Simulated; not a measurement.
The numbers below are computed, except where a source is named.
Problem. Ionisation of the actinium ion Ac+, [Rn] 7s2, to [Rn] 7s1 as the strength of local exchange is varied. Code: a radial shooting solver on a logarithmic mesh with Libxc functionals. Model: Dirac Kohn-Sham, Slater X-alpha exchange (alpha = 2/3 is LDA exchange), no correlation, spin-unpolarised, spherical densities, point nucleus.

| alpha | E(Ac+) (hartree) | exchange (hartree) | IE (eV) | -e of the level emptied (eV) | <r> of it (bohr) |
|---|---|---|---|---|---|
| 0.643 | -25748.1854 | -412.2009 | 11.063 | 8.372 (7s1/2) | 4.006 |
| 0.664 | -25761.6511 | -425.8829 | 11.195 | 8.498 (7s1/2) | 3.986 |
| 0.667 | -25763.5753 | -427.8386 | 11.214 | 8.516 (7s1/2) | 3.983 |
| 0.671 | -25766.1412 | -430.4467 | 11.240 | 8.540 (7s1/2) | 3.980 |
| 0.686 | -25775.7655 | -440.2313 | 11.335 | 8.631 (7s1/2) | 3.966 |
| 0.927 | -25930.8817 | -598.4104 | 12.914 | 10.151 (7s1/2) | 3.756 |
| ? | -25759.0857 | -423.2757 | 11.170 | 8.474 (7s1/2) | 3.990 |

Which alpha was used in the last row?

Solution. alpha = 0.66. NIST Atomic Spectra Database: 11.75 +/- 0.03 eV (semi-empirical). The Delta-SCF value meets it near alpha = 0.75. Spin polarisation and multiplet splitting are left out, so open shells lie too high by an amount that depends on their filling.

Beside tabulated values, note that spin-unpolarised runs miss the spin-polarisation part of the exchange energy of open shells.

Run times: 14 timed runs behind this took 0.24 to 0.25 s of wall time each (median 0.25 s), on one thread (processor not recorded).
